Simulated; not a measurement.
Results of a calculation; reference values are marked as such.
Trend from Rf to Hs: ionisation energy by Delta-SCF between NIST ground configurations, and size. Level of theory: non-relativistic Kohn-Sham, PBE, spin-polarised, spherical densities, point nucleus; open shells are filled with parallel spins first (spin-orbit coupling, left out, can overturn this in heavy ions) (a radial shooting solver on a logarithmic mesh with Libxc functionals).

species      configuration  configuration of the ion  IE (eV)  NIST (eV)       kind  -e(HOMO) (eV)  outermost  <r> outermost (bohr)
Rf       [Rn] 5f14 6d2 7s2         [Rn] 5f14 6d1 7s2    8.498       6.02     theory     3.701 (7s)         7s                  4.19
Db       [Rn] 5f14 6d3 7s2         [Rn] 5f14 6d2 7s2    9.952        6.8     theory     3.749 (7s)         7s                  4.09
Sg       [Rn] 5f14 6d4 7s2         [Rn] 5f14 6d3 7s2   11.359        7.8  semi-emp.     3.778 (7s)         7s                  4.02
Bh       [Rn] 5f14 6d5 7s2         [Rn] 5f14 6d4 7s2   12.736        7.7  semi-emp.     3.796 (7s)         7s                  3.95
Hs       [Rn] 5f14 6d6 7s2         [Rn] 5f14 6d5 7s2   11.317        7.6  semi-emp.     4.089 (7s)         7s                  3.79

Reference values: NIST Atomic Spectra Database (exp. = measured, semi-emp. = semi-empirical, theory = theoretical value adopted there). Relativity is left out here, which matters for elements this heavy. Open shells are spherical and high-spin; term and fine-structure splittings are not resolved.

Run times: 10 timed runs behind this took 0.37 to 0.4 s of wall time each (median 0.38 s), on one thread (processor not recorded).
